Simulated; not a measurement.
Reaction (ligand exchange at the Si–O bond): `BO[SiH](F)C=C` + H–F → `C=C[SiH](F)F` + `BO`

Gas-phase electronic energies from the program, PBE0-D4/def2-TZVP geometries. CCSD(T)/CBS adds triple-zeta CCSD(T) − MP2 to the extrapolated MP2 energy (def2 sets, frozen cores). This one scheme is used for every species. One conformer a species, not always the lowest.

`BO[SiH](F)C=C`:

Z-matrix (Å, degrees):
```
Si
O 1 1.645
C 1 1.837 2 109.9
F 1 1.592 2 105.7 3 119.2
H 1 1.480 2 110.8 3 -123.6
B 2 1.349 1 133.1 3 129.4
C 3 1.331 1 120.6 2 -124.9
H 3 1.088 1 120.5 2 54.7
H 6 1.203 2 120.0 1 -0.8
H 6 1.198 2 118.1 1 179.5
H 7 1.087 3 121.7 1 -0.3
H 7 1.086 3 122.4 1 179.7
```

H–F:

Cartesian coordinates in Å:
```
F 0.126 0.442 -0.012
H -0.126 -0.442 0.012
```

`C=C[SiH](F)F`:

Z-matrix (Å, degrees):
```
Si
C 1 1.838
F 1 1.589 2 110.2
F 1 1.590 2 108.6 3 -117.6
H 1 1.476 2 115.1 3 121.1
C 2 1.331 1 122.2 3 122.3
H 2 1.089 1 119.1 3 -58.4
H 6 1.086 2 121.7 1 -0.8
H 6 1.086 2 122.1 1 179.5
```

`BO`:

Cartesian coordinates in Å:
```
B -0.251 -0.332 0.060
O 0.068 0.921 -0.320
H -1.388 -0.670 -0.095
H 0.581 -1.061 0.530
H 0.991 1.142 -0.175
```

```
        species  CCSD(T)/CBS(def2) energy (Eh)
`BO[SiH](F)C=C`                     -568.68765
            H–F                     -100.39570
 `C=C[SiH](F)F`                     -567.29655
           `BO`                     -101.80414
```

Problem. Work out ΔE.

Solution. ΔE = (-567.29655) + (-101.80414) − (-568.68765) − (-100.39570) = -0.01734 Eh = -45.5 kJ/mol.

Largest T1 diagnostic among the species: 0.014.

In def2-TZVPP, CCSD(T) changes the Hartree–Fock value by +5.2 kJ/mol (the triples alone add +0.7 kJ/mol) and MP2 changes it by +7.3 kJ/mol. From PBE to PBE0 (25 % exact exchange), in def2-TZVPP and without D4, ΔE moves by +3.6 kJ/mol. The D4 term adds +6.7 kJ/mol with B3LYP and +3.9 kJ/mol with PBE0; it sums over pairs of atoms, weighted by their polarisabilities, and B3LYP, whose exchange is more repulsive, gets the larger term.

B3LYP here is the variant with VWN-RPA as its local correlation; programs differ in this.

Wall-clock times of runs on species here (2 to 12 atoms): PBE0-D4/def2-TZVPP single point (4 runs), 0.15 to 4.4 s each on 2 to 4 threads; PBE0-D4/def2-TZVP vibrational analysis (3 runs), 1.2 s to 3.5 min each on 2 threads; PBE0-D4/def2-TZVP relaxation (4 runs), 0.76 to 66 s each on 2 to 4 threads; CCSD(T)/def2-TZVPP single point (4 runs), 0.25 s to 4.6 min each on 2 to 4 threads. The processor was Arm Neoverse V1 (where recorded). Some hosts were shared with other jobs. The program was a development build.
